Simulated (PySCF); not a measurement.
Species: C3HBF2O.
Atom-mapped SMILES: `[O:1]=[c:2]1[cH:3][c:4]1[B:5]([F:6])[F:7]` (hydrogens: H8 on C3)

Theory: PySCF 2.14.0, PBE0-D3(BJ)/def2-TZVP geometry optimisation, gas phase.

(1) List the bond lengths, angles and torsions at this level.

Results:

(1) 
```
        bond  length (Å)     order
       O1=C2       1.194    double
       C2–C3       1.398  aromatic
       C3–C4       1.345  aromatic
       C4–B5       1.540    single
B5–F6, B5–F7       1.313    single
       C2–C4       1.455  aromatic
       C3–H8       1.082    single
```

Bonds in one row agree within 0.01 Å and their mean is given. Orders are formal, as drawn. A selection of angles:
```
   angle  degrees
O1–C2–C3    154.8
O1–C2–C4    149.0
C3–C2–C4     56.2
C2–C3–C4     64.0
C2–C3–H8    154.0
C4–C3–H8    142.0
C3–C4–B5    150.7
C2–C4–C3     59.8
C2–C4–B5    149.6
C4–B5–F6    120.6
F6–B5–F7    118.7
```

Dihedral angles: C3–C4–B5–F6 -90°.

B5 (three-coordinate boron) is planar (angles 120.6°, 120.6° and 118.7°, sum 359.9°, 0.02 Å off the plane of its three neighbours). The 3 C–C bonds span 1.345 Å (C3–C4, drawn aromatic) to 1.455 Å (C2–C4, drawn aromatic), a spread of 0.110 Å. The 3-membered ring C2–C3–C4 has internal angles of 56.2° to 64.0°.

Point group: Cs (tolerance 0.08 Å). PBE0-D3(BJ)/def2-TZVP frequencies: not computed here. One conformer, not necessarily the lowest.

The PBE0-D3(BJ)/def2-TZVP geometry optimisation behind this (8 atoms in its input) needed 60 s (wall time) on one thread of AMD EPYC 9R45, with a peak memory of 0.89 GiB. The host was shared with other jobs, which can slow a run.
